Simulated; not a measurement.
Species: Fl. Configuration: [Rn] 5f14 6d10 7s2 7p2 (a chosen configuration; the ground configuration is not known). Method: non-relativistic Kohn-Sham, PBE, spin-polarised, spherical densities, point nucleus; open shells are filled with parallel spins first (spin-orbit coupling, left out, can overturn this in heavy ions); relativity is left out, which matters for an element this heavy; computed with a radial shooting solver on a logarithmic mesh with Libxc functionals.

Normalised radial functions P(r) = r R(r), r in bohr:

r           7s up
0.001371   0.0224
0.001622   0.0257
0.001903   0.0291
0.002233   0.0328
0.002621   0.0367
0.0031     0.0409
0.003638   0.0447
0.00427    0.0482
0.005051   0.0512
0.005927   0.0530
0.006956   0.0531
0.008228   0.0508
0.009656   0.0458
0.01133    0.0372
0.0134     0.0240
0.01573    0.0074
0.01846   -0.0128
0.02184   -0.0363
0.02562   -0.0582
0.03007   -0.0759
0.03557   -0.0850
0.04174   -0.0796
0.04899   -0.0573
0.05795   -0.0159
0.068      0.0347
0.0798     0.0838
0.09365    0.1147
0.1108     0.1094
0.13       0.0604
0.1526    -0.0218
0.1805    -0.1117
0.2118    -0.1584
0.2485    -0.1337
0.294     -0.0284
0.345      0.1063
0.4049     0.2055
0.4789     0.2046
0.562      0.0871
0.6595    -0.0982
0.7802    -0.2724
0.9156    -0.3352
1.074     -0.2593
1.271     -0.0513
1.492      0.2047
1.75       0.4436
2.07       0.6167
2.43       0.6831
2.851      0.6575
3.346      0.5610
3.958      0.4182
4.645      0.2785
5.451      0.1632
6.448      0.0808
7.567      0.0356
8.88       0.0132
10.5       0.0037
12.33      0.0009

7s up: eigenvalue -8.904 eV, 6 radial nodes at r = 0.0167, 0.0611, 0.147, 0.304, 0.608, 1.31 bohr, <r> = 2.91 bohr, 90 % of the charge inside 4.23 bohr.

Timing: the calculation behind this took 0.37 s on one thread (processor not recorded).
